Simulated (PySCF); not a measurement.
Ground-state electric properties of a mixed set of molecules.

All values: wB97X-D/def2-SVPD (PySCF) at GFN2-xTB geometries, gas phase, one conformer each. Core orbitals are frozen in the response; Δα² is half the sum of the squared differences of the principal polarisabilities.

(1) Rank by dipole moment, lowest first.
A. `[CH3:1][CH:2]([CH3:3])[CH2:4][CH2:5][F:6]` with C1–C2–C4–C5 -173°, C2–C4–C5–F6 173°
B. `[CH3:1][CH2:2][CH2:3][C@@H:4]([CH3:5])[F:6]` with C1–C2–C3–C4 180°, C2–C3–C4–C5 178°
C. `[CH:1]#[C:2][CH2:3][P:4]([PH2:5])[CH:6]1[CH2:7][CH2:8]1` with C2–C3–P4–P5 71°, C3–P4–P5–H -174° and -81°, C3–P4–C6–C7 92°

(2) Rank by HOMO–LUMO gap, highest first.
A. `O=C[SiH2]N([SiH3])[SiH3]`
B. `ClC(Cl)Cl`
C. `C#CCP(P)C1CC1`
D. `CC(C)CCF`

Answers

(1) C (1.28 D), B (1.82 D), A (2.09 D).

(2) D (13.24 eV), B (11.64 eV), C (10.03 eV), A (9.21 eV).

All values together:

| SMILES | formula | μ (D) | HOMO (eV) | LUMO (eV) | α (Å³) | Δα (Å³) | electrons | α per electron (Å³) |
| --- | --- | --- | --- | --- | --- | --- | --- | --- |
| CCC[C@@H](C)F | C5H11F | 1.82 | -10.80 | 2.45 | 9.39 | 2.29 | 50 | 0.188 |
| O=C[SiH2]N([SiH3])[SiH3] | CH9NOSi3 | 2.12 | -9.22 | 0.00 | 14.45 | 3.89 | 72 | 0.201 |
| ClC(Cl)Cl | CHCl3 | 1.14 | -10.87 | 0.78 | 8.17 | 2.47 | 58 | 0.141 |
| CC(C)CCF | C5H11F | 2.09 | -10.89 | 2.35 | 9.31 | 1.61 | 50 | 0.186 |
| C#CCP(P)C1CC1 | C6H10P2 | 1.28 | -8.26 | 1.77 | 17.76 | 7.24 | 76 | 0.234 |

Conformers: `[CH3:1][CH2:2][CH2:3][C@@H:4]([CH3:5])[F:6]` with C1–C2–C3–C4 180°, C2–C3–C4–C5 178°; `[O:1]=[CH:2][SiH2:3][N:4]([SiH3:5])[SiH3:6]` with O1–C2–Si3–N4 1°, C2–Si3–N4–Si5 -1°; `[CH3:1][CH:2]([CH3:3])[CH2:4][CH2:5][F:6]` with C1–C2–C4–C5 -173°, C2–C4–C5–F6 173°; `[CH:1]#[C:2][CH2:3][P:4]([PH2:5])[CH:6]1[CH2:7][CH2:8]1` with C2–C3–P4–P5 71°, C3–P4–P5–H -174° and -81°, C3–P4–C6–C7 92°.

Time and hardware: 5 timed runs behind this (TDDFT wB97X-D/def2-SVPD; inputs of 5 to 18 atoms) took 6.9 s to 3 min of wall time each (median 62 s), on one thread of Intel Xeon at 2.5 GHz (where recorded). Some hosts were shared, so the times are rough.
